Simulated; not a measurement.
Radius at which the density falls to 0.001 e/bohr^3 (bohr) across the periodic table, ions of charge +2 in their NIST ground configurations, period by period with the f blocks last; some elements are not shown. All-electron calculation, scalar-relativistic Kohn-Sham, r2SCAN, spin-unpolarised, spherical densities, finite nucleus; meta-GGA in the generalised Kohn-Sham scheme; Fermi nuclear charge, rms radius of each element as measured or else 0.836 A^(1/3) + 0.57 fm. Program: a radial shooting solver on a logarithmic mesh with Libxc functionals.

Be 1.46  B 2.89  C 2.79  N 2.68  O 2.57  F 2.46  Ne 2.36
Mg 2.19  Al 3.40  Si 3.44  P 3.46  S 3.39  Cl 3.29  Ar 3.18
K 3.07  Ca 2.97  Sc 3.09  Ti 3.14  V 3.14  Cr 3.12  Mn 3.08  Fe 3.04  Co 2.99  Ni 2.95  Cu 2.90  Zn 2.86  Ga 3.30  Ge 3.41  As 3.56  Se 3.57  Br 3.53  Kr 3.47
Rb 3.39  Sr 3.32  Zr 3.64  Nb 3.63  Mo 3.59  Tc 3.53  Ru 3.47  Rh 3.40  Pd 3.34  Ag 3.27  Cd 3.21  In 3.56  Sn 3.69  Sb 3.88  Te 3.92  I 3.90  Xe 3.86
Cs 3.79  Ba 3.73  Lu 4.09  Hf 3.70  Ta 3.74  W 3.73  Re 3.69  Os 3.65  Ir 3.59  Pt 3.54  Au 3.48  Hg 3.42  Tl 3.59  Pb 3.67  Bi 3.92  Po 4.01  At 4.02  Rn 4.00
Fr 3.96  Ra 3.90  Lr 4.05  Rf 4.27  Db 4.11  Sg 4.08  Bh 4.03  Hs 3.98
La 3.91  Ce 3.66  Pr 3.62  Nd 3.58  Pm 3.54  Sm 3.51  Eu 3.47  Gd 3.68  Tb 3.41  Dy 3.38  Ho 3.35  Er 3.32  Tm 3.29  Yb 3.27
Ac 4.57  Th 4.13  Pa 4.09  U 3.83  Np 3.78  Pu 3.73  Am 3.68  Cm 3.64  Bk 3.59  Cf 3.55  Es 3.51  Fm 3.47  Md 3.44  No 3.40

Time and hardware: 103 timed runs behind this took 0.06 to 5.2 s of wall time each (median 0.14 s), on one thread (processor not recorded).
